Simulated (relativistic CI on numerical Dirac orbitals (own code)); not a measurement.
**Forbidden lines of Mt C**

Calculated at this level of theory: Dirac-Coulomb-Breit CI, KLI orbitals optimised for each configuration, QED by a radiative potential, unscaled Slater integrals (own radial code, finite nucleus).

Configurations in the expansion (outside the closed core 1s2): 2s²2p⁶, 2s²2p⁵3s, 2s²2p⁵3p, 2s²2p⁵3d, 2s2p⁶3s, 2s²2p⁵4s, 2s2p⁶3p, 2s²2p⁵4p, 2s²2p⁴3s², 2s²2p⁵4d, 2s²2p⁵4f, 2s2p⁶3d, 2s²2p⁴3s3p, 2s²2p⁴3s3d, 2s²2p⁴3p², 2s²2p⁴3p3d. Levels of other configurations are missing.

```tsv
λ vac (Å)	Lower	Upper	Type	A (s⁻¹)	E lower (Ry)	E upper (Ry)
0.3929	2s²2p⁶ ¹S0 [1]	2s2p⁶3d ¹D2 [61]	E2	1.92e+14	0.00	2319.58
0.3995	2s²2p⁶ ¹S0 [1]	2s2p⁶3d ³D2 [59]	E2	1.16e+14	0.00	2280.92
0.4045	2s²2p⁶ ¹S0 [1]	2s²2p⁵3d ³P°2 [54]	M2	1.75e+12	0.00	2252.75
0.4151	2s²2p⁶ ¹S0 [1]	2s²2p⁵3p ³P1 [51]	M1	3.11e+12	0.00	2195.17
0.4152	2s²2p⁶ ¹S0 [1]	2s²2p⁵3p ³D2 [50]	E2	1.31e+13	0.00	2194.94
0.4416	2s²2p⁶ ¹S0 [1]	2s²2p⁵4f ¹D2 [46]	E2	9.11e+13	0.00	2063.62
0.4490	2s²2p⁶ ¹S0 [1]	2s²2p⁵4p ³P2 [28]	E2	4.59e+12	0.00	2029.67
0.5850	2s²2p⁶ ¹S0 [1]	2s²2p⁵3d ¹D°2 [15]	M2	3.29e+12	0.00	1557.62
0.6069	2s²2p⁶ ¹S0 [1]	2s²2p⁵3p ³P2 [8]	E2	1.06e+13	0.00	1501.45
0.6894	2s²2p⁵3p ³D2 [4]	2s²2p⁴3p² ³P0 [71]	E2	2.28e+13	1303.20	2625.10
0.6894	2s²2p⁵3p ³P1 [5]	2s²2p⁴3p² ³P0 [71]	M1	3.46e+12	1303.36	2625.10
0.6938	2s²2p⁵3p ³D2 [4]	2s²2p⁴3p² ³P2 [70]	M1	1.70e+12	1303.20	2616.69
0.6938	2s²2p⁵3p ³D2 [4]	2s²2p⁴3p² ³P2 [70]	E2	1.56e+13	1303.20	2616.69
0.6939	2s²2p⁵3p ³P1 [5]	2s²2p⁴3p² ³P2 [70]	M1	1.70e+12	1303.36	2616.69
0.6939	2s²2p⁵3p ³P1 [5]	2s²2p⁴3p² ³P2 [70]	E2	6.64e+12	1303.36	2616.69
0.6944	2s²2p⁵3s ³P°2 [2]	2s²2p⁴3s3p ³D°3 [65]	E2	1.34e+13	1282.78	2595.17
0.6992	2s²2p⁶ ¹S0 [1]	2s²2p⁵3p ³P1 [5]	M1	2.26e+12	0.00	1303.36
0.6993	2s²2p⁶ ¹S0 [1]	2s²2p⁵3p ³D2 [4]	E2	8.72e+12	0.00	1303.20
1.3002	2s²2p⁵3p ³P1 [5]	2s²2p⁵3p ³P0 [25]	M1	6.58e+12	1303.36	2004.25
1.3084	2s²2p⁵3d ³F°4 [14]	2s²2p⁵3d ³F°3 [55]	M1	4.18e+12	1556.52	2253.02
1.3105	2s²2p⁵3p ¹P1 [7]	2s²2p⁵3p ³P1 [51]	M1	2.71e+12	1499.80	2195.17
1.3105	2s²2p⁵3d ³F°3 [11]	2s²2p⁵3d ³F°2 [52]	M1	4.55e+12	1519.41	2214.76
1.3106	2s²2p⁵3p ³D3 [6]	2s²2p⁵3p ³D2 [50]	M1	4.54e+12	1499.62	2194.94
1.3109	2s²2p⁵3d ¹D°2 [15]	2s²2p⁵3d ³P°2 [54]	M1	2.47e+12	1557.62	2252.75
1.3126	2s²2p⁵3d ³D°3 [16]	2s²2p⁵3d ³F°3 [55]	M1	1.80e+12	1558.75	2253.02
1.3131	2s²2p⁵3d ³D°3 [16]	2s²2p⁵3d ³P°2 [54]	M1	1.97e+12	1558.75	2252.75
1.3136	2s²2p⁵3p ³P2 [8]	2s²2p⁵3p ³P1 [51]	M1	2.69e+12	1501.45	2195.17
1.3139	2s²2p⁵3s ¹P°1 [3]	2s²2p⁵3s ³P°0 [22]	M1	6.45e+12	1283.96	1977.50
1.3147	2s²2p⁵3p ³D2 [4]	2s²2p⁵3p ³D1 [24]	M1	5.36e+12	1303.20	1996.31
1.3189	2s²2p⁵3d ¹P°1 [17]	2s²2p⁵3d ³P°2 [54]	M1	1.88e+12	1561.80	2252.75
```

Terms are leading LS components. Brackets give the number of a level in order of energy, since labels repeat. The list gives strong lines, with weight on those to low levels, among the lowest 75 of 387 levels, so that lines to higher ones, which can be the strongest, are missing. Levels whose partners in the same complex of configurations lie outside the list can be far off, and so can their lines. Rates are taken at the computed energies, electric ones in the length gauge.

At this charge energies of transitions that change n are usually good to better than 1 %, and those within a shell (Δn = 0) to a few per cent.

LS names give the leading component of a level, which can be under half, so a name can repeat, a term be missing and a line seem to break the LS rules.

Timing: the run behind this needed 0.78 s of wall time on one thread (processor not recorded).
